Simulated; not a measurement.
Reaction (ligand exchange at a B–O bond): `CCOB(C)Cl` + NH₃ → `CB(N)Cl` + ethanol

Program: an electronic-structure code. Geometries: PBE0-D4/def2-TZVP. ΔE: electronic, gas phase. CCSD(T)/CBS adds triple-zeta CCSD(T) − MP2 to the extrapolated MP2 energy (def2 sets, frozen cores). This one scheme is used for every species. Functionals use def2-TZVPP. B3LYP here is the variant with VWN-RPA as its local correlation; programs differ in this. Each species was taken in one conformer, which may not be the lowest.

`CCOB(C)Cl`:

Z-matrix (Å, degrees):
```
C
C 1 1.509
H 1 1.092 2 110.0
H 1 1.092 2 110.7 3 119.6
H 1 1.092 2 110.7 3 -119.8
O 2 1.423 1 110.8 3 176.3
H 2 1.093 1 110.9 3 -61.5
H 2 1.092 1 110.9 3 59.0
B 6 1.340 2 125.8 1 91.7
C 9 1.559 6 120.9 2 -178.8
Cl 9 1.790 6 120.3 2 1.2
H 10 1.094 9 110.4 6 120.9
H 10 1.091 9 111.9 6 -0.5
H 10 1.094 9 110.5 6 -122.1
```

NH₃:

Z-matrix (Å, degrees):
```
N
H 1 1.013
H 1 1.013 2 107.1
H 1 1.013 2 107.1 3 -114.5
```

`CB(N)Cl`:

Cartesian coordinates in Å:
```
C -0.909 -0.767 0.137
B 0.347 0.141 0.341
N 0.889 0.950 -0.651
Cl 1.154 0.162 1.934
H -0.660 -1.812 0.341
H -1.326 -0.706 -0.871
H -1.694 -0.497 0.849
H 1.698 1.529 -0.503
H 0.500 1.001 -1.576
```

`CCO`:

Z-matrix (Å, degrees):
```
C
C 1 1.513
H 1 1.092 2 110.6
H 1 1.093 2 110.8 3 120.4
H 1 1.095 2 111.1 3 -120.1
O 2 1.413 1 112.9 3 56.8
H 2 1.099 1 110.2 3 -178.8
H 2 1.093 1 110.3 3 -60.9
H 6 0.961 2 108.2 1 58.8
```

| level | ΔE (kcal/mol) | difference from CCSD(T)/CBS |
| --- | --- | --- |
| PBE-D4 | 3.9 | -1.1 |
| r2SCAN-D4 | 4.6 | -0.4 |
| PBE0-D4 | 3.6 | -1.4 |
| ωB97X-V | 4.4 | -0.6 |
| ωB97M-V | 4.4 | -0.6 |
| B2PLYP | 4.2 | -0.8 |
| PBE | 2.9 | -2.1 |
| r2SCAN | 4.3 | -0.7 |
| PBE0 | 2.7 | -2.3 |
| B3LYP | 3.3 | -1.7 |
| HF/def2-TZVPP | 3.5 | -1.5 |
| SCS-MP2/def2-TZVPP | 4.8 | -0.2 |
| CCSD/def2-TZVPP | 4.6 | -0.4 |
| HF/def2-QZVPP | 3.6 | -1.4 |
| HF/CBS(def2) | 3.6 | -1.4 |
| MP2/CBS(def2) | 5.0 | 0.0 |
| CCSD(T)/CBS | 5.0 | 0 |

Largest T1 diagnostic among the species: 0.011.

The D4 term adds +1.5 kcal/mol with B3LYP and +0.9 kcal/mol with PBE0; it sums over pairs of atoms, weighted by their polarisabilities, and B3LYP, whose exchange is more repulsive, gets the larger term. In def2-TZVPP, CCSD(T) changes the Hartree–Fock value by +1.6 kcal/mol (the triples alone add +0.5 kcal/mol) and MP2 changes it by +1.6 kcal/mol.

CCSD(T)/CBS has its own doubt, a few kJ/mol and more with outer-core shells, so smaller differences from it don't rank the levels.

Wall-clock times of runs on species here (4 to 14 atoms): PBE-D4/def2-TZVPP single point (4 runs), 1.1 to 4.2 s each on 2 threads, plus one NVIDIA H100 GPU for one of the runs; B97M-V/def2-TZVPP single point (3 runs), 1.2 to 6.5 s each on 2 threads; MP2/def2-QZVPP single point (2 runs), 5.5 to 15 s each on 2 threads, plus one NVIDIA H100 GPU for one of the runs; PBE0-D4/def2-TZVP vibrational analysis (3 runs), 7.5 to 91 s each on 2 threads. The processor was AMD EPYC 7R13 (where recorded). Some hosts and some GPUs were shared with other jobs. The program was a development build.
